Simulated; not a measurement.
Reactions of CH6AlB (`[BH2][AlH][CH3]`).

Calculated with an electronic-structure code (gas phase, PBE0-D4/def2-TZVP geometries, no zero-point term in ΔE). CCSD(T)/CBS adds triple-zeta CCSD(T) − MP2 to the extrapolated MP2 energy (def2 sets, frozen cores). This one scheme is used for every species. def2 core potentials past Kr. For Br, Ge, Se, Te outer-core shells are correlated without core-valence functions, which leaves a few kJ/mol of doubt a bond. Scalar relativity is left out up to krypton. One conformer a species, not always the lowest.

(1) Order these by ΔE at CCSD(T)/CBS, lowest first. (Estimate.)
A. `[BH2][AlH][CH3]` + `NCOCF` → `[BH2][Al]([CH3])[NH2]` + `COCF`
B. `[BH2][AlH][CH3]` + `CC[O][GeH]([O]C)[O]C` → `CC[BH][AlH][CH3]` + `C[O][GeH]([OH])[O]C`
C. `[BH2][AlH][CH3]` + `[SiH3][TeH]` → `[CH3][AlH][Te][SiH3]` + BH₃
D. `[BH2][AlH][CH3]` + `C/C=C(\O)Br` → `[BH2][Al]([CH3])[CH3]` + `C=C(O)Br`
E. `[BH2][AlH][CH3]` + `[OH][AlH][OH]` → `B[O][AlH][OH]` + `[CH3][AlH2]`
F. `[BH2][AlH][CH3]` + `C[CH2][AlH][SiH3]` → `[BH2][Al]([CH3])[CH2]C` + `[AlH2][SiH3]`
G. `[BH2][AlH][CH3]` + `O=C[SeH]` → `B[Se]C=O` + `[CH3][AlH2]`
H. `[BH2][AlH][CH3]` + `N=C=O` → `[CH3][AlH][N]=C=O` + BH₃

Largest T1 diagnostic: 0.018, for `N=C=O`.

Results:

(1) H (-1.90 eV), E (-1.78 eV), C (-1.70 eV), A (-1.49 eV), G (-1.31 eV), B (-0.81 eV), D (-0.29 eV), F (+0.03 eV).

Wall-clock times of runs on species here: PBE0-D4/def2-TZVP vibrational analysis (15 runs), 3.5 s to 2.9 min each. They ran on 2 to 4 threads of various Arm Neoverse and Intel Xeon processors (where recorded). Some shared hosts; development build.
